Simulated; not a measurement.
An input meant for 1-ethyl-3-methylimidazolium mesylate, `CCn1cc[n+](C)c1.CS(=O)(=O)[O-]` (charge 0, singlet).

```yaml
crystal:
  periodic: [false, false, false]
  atoms:
    - {symbol: C, position_ang: [1.722934, 1.086031, 0.421285]}
    - {symbol: C, position_ang: [1.513883, 0.145101, 0.426175]}
    - {symbol: N, position_ang: [0.559654, 0.195557, 0.751103]}
    - {symbol: C, position_ang: [0.227720, -0.121620, 1.705679]}
    - {symbol: C, position_ang: [-0.727683, -0.021684, 1.706839]}
    - {symbol: N, position_ang: [-0.821365, 0.422699, 0.879091]}
    - {symbol: C, position_ang: [-1.896299, 0.580059, 0.430768]}
    - {symbol: C, position_ang: [-0.170633, 0.475568, 0.380258]}
    - {symbol: H, position_ang: [2.335694, 0.977811, 0.120985]}
    - {symbol: H, position_ang: [1.773938, 1.443688, 0.949893]}
    - {symbol: H, position_ang: [1.404944, 1.333650, -0.062210]}
    - {symbol: H, position_ang: [1.424198, -0.158281, -0.175620]}
    - {symbol: H, position_ang: [1.893306, -0.342311, 0.827714]}
    - {symbol: H, position_ang: [0.692357, -0.466961, 1.902684]}
    - {symbol: H, position_ang: [-1.077564, -0.188797, 2.222674]}
    - {symbol: H, position_ang: [-1.607951, 0.311652, -0.247016]}
    - {symbol: H, position_ang: [-2.094408, 1.326976, 0.567174]}
    - {symbol: H, position_ang: [-2.054735, 0.123460, 0.770231]}
    - {symbol: H, position_ang: [-0.142407, 0.818782, -0.340784]}
    - {symbol: C, position_ang: [-0.405297, -1.444540, -2.277595]}
    - {symbol: S, position_ang: [-0.291332, -0.557639, -1.299465]}
    - {symbol: O, position_ang: [-1.101816, 0.077170, -1.424275]}
    - {symbol: O, position_ang: [-0.453596, -1.231085, -0.367691]}
    - {symbol: O, position_ang: [0.538109, -0.232457, -1.205821]}
    - {symbol: H, position_ang: [-0.337442, -1.038271, -2.931325]}
    - {symbol: H, position_ang: [0.065401, -1.703411, -1.905653]}
    - {symbol: H, position_ang: [-1.177160, -1.510990, -2.235523]}
basis:
  gaussian: {orbitals: def2-TZVP, nuclear_model: gaussian}
hamiltonian: {xc: {name: LC-wPBE}}
scf: {omitted_lower_state_checks: [starts]}
output: {forces: true}
```

```sh
$ dft run in.yaml --threads 4 --pin off --events-out ev --progress --plain --max-ram 6963MiB
```

It prints (some lines left out):

```
Functional definition: LC-wPBE
  name "LC-wPBE"
  cite "Vydrov & Scuseria, J. Chem. Phys. 125, 234109 (2006) doi:10.1063/1.2409292"
  cite "Heyd & Scuseria, J. Chem. Phys. 120, 7274 (2004) doi:10.1063/1.1668634"
  cite "Ernzerhof & Perdew, J. Chem. Phys. 109, 3313 (1998) doi:10.1063/1.476928"
  cite "Perdew, Burke & Ernzerhof, Phys. Rev. Lett. 77, 3865 (1996) doi:10.1103/PhysRevLett.77.3865"
  parent pbe
  parameter omega = 0.4/bohr
  exchange = pbe_x_sr(omega) + exact_x_lr(omega)
  correlation = pbe_c
these checks for a lower state are left out or cut short: starts
2900 factors; their error is unknown
867 factors; integrals over basis functions are off by at most 5.0e-6 eV
mean field evaluation 1: about -27102.0543 eV, gradient 2.0e2 eV
mean field evaluation 2: about -27117.3460 eV, gradient 1.7e2 eV
mean field evaluation 4: about -27158.7815 eV, gradient 7.6e0 eV
mean field evaluation 8: about -27158.8433 eV, gradient 6.3e-1 eV
mean field evaluation 16: about -27158.7948 eV, gradient 6.1e-3 eV
mean field -27158.79475442 eV, -998.0672983328 hartree, gradient 5.6e-5 eV, S^2 0.000000; 0 other end points of the search recorded, 0 dependent functions left out
the calculation of the forces begins
reference -27158.79475443 eV, -998.0672983331 hartree; 55, 55 occupied and 438, 438 virtual orbitals, 2900 factors
Total energy: -27158.79475443 eV, -998.0672983331 hartree
Atom 0 at     1.722934     1.086031     0.421285 Å, force    20.814660    18.263143     9.392195 eV/Å
Atom 1 at     1.513883     0.145101     0.426175 Å, force    17.113970   -32.252614    14.677558 eV/Å
Atom 2 at     0.559654     0.195557     0.751103 Å, force    56.416561   -30.459010    39.267978 eV/Å
Atom 3 at     0.227720    -0.121620     1.705679 Å, force     6.456095    17.368902    10.829940 eV/Å
Atom 4 at    -0.727683    -0.021684     1.706839 Å, force   -19.135812    -9.629825    20.386010 eV/Å
Atom 5 at    -0.821365     0.422699     0.879091 Å, force  -124.313254    26.422351    30.531593 eV/Å
Atom 6 at    -1.896299     0.580059     0.430768 Å, force     5.548539    54.936207   -36.655419 eV/Å
Atom 7 at    -0.170633     0.475568     0.380258 Å, force    25.535688    47.220226  -113.774988 eV/Å
Atom 8 at     2.335694     0.977811     0.120985 Å, force    44.537404    -1.024434   -19.914987 eV/Å
Atom 9 at     1.773938     1.443688     0.949893 Å, force     4.653233    36.960382    54.449917 eV/Å
Atom 10 at     1.404944     1.333650    -0.062210 Å, force   -34.925725    31.106340   -52.492816 eV/Å
Atom 11 at     1.424198    -0.158281    -0.175620 Å, force    -0.277559   -22.197885   -42.730414 eV/Å
Atom 12 at     1.893306    -0.342311     0.827714 Å, force    19.631433   -23.321232    19.511949 eV/Å
Atom 13 at     0.692357    -0.466961     1.902684 Å, force    58.328954   -45.026589    31.283089 eV/Å
Atom 14 at    -1.077564    -0.188797     2.222674 Å, force   -37.568003   -16.159381    49.615808 eV/Å
Atom 15 at    -1.607951     0.311652    -0.247016 Å, force     0.245043    -6.085667   -21.422497 eV/Å
Atom 16 at    -2.094408     1.326976     0.567174 Å, force    -8.657595    24.209145     3.385293 eV/Å
Atom 17 at    -2.054735     0.123460     0.770231 Å, force   -32.582125   -68.219040    49.553910 eV/Å
Atom 18 at    -0.142407     0.818782    -0.340784 Å, force    -0.309797    12.625123   -17.113066 eV/Å
Atom 19 at    -0.405297    -1.444540    -2.277595 Å, force   -21.720898    -6.658527   -36.065538 eV/Å
Atom 20 at    -0.291332    -0.557639    -1.299465 Å, force  -137.092496  -108.152784   -30.491232 eV/Å
Atom 21 at    -1.101816     0.077170    -1.424275 Å, force   -85.705785    69.601828   -21.668807 eV/Å
Atom 22 at    -0.453596    -1.231085    -0.367691 Å, force   -12.577260   -38.984904    45.628187 eV/Å
Atom 23 at     0.538109    -0.232457    -1.205821 Å, force   234.097525    92.725140     8.734671 eV/Å
Atom 24 at    -0.337442    -1.038271    -2.931325 Å, force     4.432913    13.250175   -24.511779 eV/Å
Atom 25 at     0.065401    -1.703411    -1.905653 Å, force    43.398452   -30.368428    28.474865 eV/Å
Atom 26 at    -1.177160    -1.510990    -2.235523 Å, force   -26.344163    -6.148642     1.118580 eV/Å
Dipole moment:     0.379428     0.641147     0.612201 e Å
Checks for a lower state left out: starts
```

In this input the geometry is squeezed to about two thirds of its size. Self-consistency was reached. The result belongs to that input, not to the species as meant.

LC-ωPBE has ω = 0.4 bohr⁻¹.

Cost: the calculation behind this (27 atoms in its input) needed 31 s (wall time) on 4 threads of Arm Neoverse V1. The host was shared with other jobs. The program was a development build.
